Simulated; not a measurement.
Isolated molecules relaxed with PBE0-D4/def2-TZVP; ΔE leaves out vibrations. CCSD(T)/CBS adds triple-zeta CCSD(T) − MP2 to the extrapolated MP2 energy (def2 sets, frozen cores). DFT in def2-TZVPP. B3LYP here is the variant with VWN-RPA as its local correlation; programs differ in this. Elements past krypton have def2 core potentials. For Sn outer-core shells are correlated without core-valence functions, which leaves a few kJ/mol of doubt a bond. One conformer a species, not always the lowest.

Reaction (redistribution): `CSB(O)CF` + `[F][Sn][F]` → `OB(F)CF` + `C[S][Sn][F]`

```json
{"level": "PBE-D4", "ΔE (kJ/mol)": "-74.1", "difference from CCSD(T)/CBS": "2.6"}
{"level": "r2SCAN-D4", "ΔE (kJ/mol)": "-78.8", "difference from CCSD(T)/CBS": "-2.1"}
{"level": "PBE0-D4", "ΔE (kJ/mol)": "-80.5", "difference from CCSD(T)/CBS": "-3.8"}
{"level": "B3LYP-D4", "ΔE (kJ/mol)": "-81.6", "difference from CCSD(T)/CBS": "-4.9"}
{"level": "ωB97X-V", "ΔE (kJ/mol)": "-69.4", "difference from CCSD(T)/CBS": "7.3"}
{"level": "ωB97M-V", "ΔE (kJ/mol)": "-76.4", "difference from CCSD(T)/CBS": "0.3"}
{"level": "B2PLYP", "ΔE (kJ/mol)": "-80.9", "difference from CCSD(T)/CBS": "-4.2"}
{"level": "PBE", "ΔE (kJ/mol)": "-75.0", "difference from CCSD(T)/CBS": "1.7"}
{"level": "r2SCAN", "ΔE (kJ/mol)": "-79.4", "difference from CCSD(T)/CBS": "-2.7"}
{"level": "PBE0", "ΔE (kJ/mol)": "-81.4", "difference from CCSD(T)/CBS": "-4.7"}
{"level": "B3LYP", "ΔE (kJ/mol)": "-82.7", "difference from CCSD(T)/CBS": "-6.0"}
{"level": "HF/def2-TZVPP", "ΔE (kJ/mol)": "-94.0", "difference from CCSD(T)/CBS": "-17.3"}
{"level": "MP2/def2-TZVPP", "ΔE (kJ/mol)": "-79.1", "difference from CCSD(T)/CBS": "-2.4"}
{"level": "SCS-MP2/def2-TZVPP", "ΔE (kJ/mol)": "-77.7", "difference from CCSD(T)/CBS": "-1.0"}
{"level": "CCSD/def2-TZVPP", "ΔE (kJ/mol)": "-82.6", "difference from CCSD(T)/CBS": "-5.9"}
{"level": "CCSD(T)/def2-TZVPP", "ΔE (kJ/mol)": "-81.4", "difference from CCSD(T)/CBS": "-4.7"}
{"level": "HF/def2-QZVPP", "ΔE (kJ/mol)": "-90.6", "difference from CCSD(T)/CBS": "-13.9"}
{"level": "MP2/def2-QZVPP", "ΔE (kJ/mol)": "-75.2", "difference from CCSD(T)/CBS": "1.5"}
{"level": "SCS-MP2/def2-QZVPP", "ΔE (kJ/mol)": "-74.3", "difference from CCSD(T)/CBS": "2.4"}
{"level": "HF/CBS(def2)", "ΔE (kJ/mol)": "-90.1", "difference from CCSD(T)/CBS": "-13.4"}
{"level": "MP2/CBS(def2)", "ΔE (kJ/mol)": "-74.4", "difference from CCSD(T)/CBS": "2.3"}
{"level": "CCSD/CBS(def2)", "ΔE (kJ/mol)": "-77.9", "difference from CCSD(T)/CBS": "-1.2"}
{"level": "CCSD(T)/CBS", "ΔE (kJ/mol)": "-76.7", "difference from CCSD(T)/CBS": "0"}
```

Largest T1 diagnostic among the species: 0.017.

From PBE to PBE0 (25 % exact exchange), in def2-TZVPP and without D4, ΔE moves by −6.3 kJ/mol. In def2-TZVPP, CCSD(T) changes the Hartree–Fock value by +12.6 kJ/mol (the triples alone add +1.2 kJ/mol) and MP2 changes it by +14.9 kJ/mol.

CCSD(T)/CBS has its own doubt, a few kJ/mol and more with outer-core shells, so smaller differences from it don't rank the levels.

Wall-clock times of runs on species here (3 to 12 atoms): PBE-D4/def2-TZVPP single point (4 runs), 0.65 to 3.5 s each; B97M-V/def2-TZVPP single point (3 runs), 2.1 to 13 s each; r2SCAN-D4/def2-TZVPP single point (4 runs), 1.4 to 7 s each; MP2/def2-QZVPP single point (3 runs), 7.5 to 36 s each; PBE0-D4/def2-TZVP relaxation (4 runs), 3.4 to 45 s each; CCSD(T)/def2-TZVPP single point (4 runs), 2.9 s to 7 min each. They ran on 2 to 4 threads of AMD EPYC 9R45 or Arm Neoverse V1 (where recorded). Some hosts were shared with other jobs. The program was a development build.
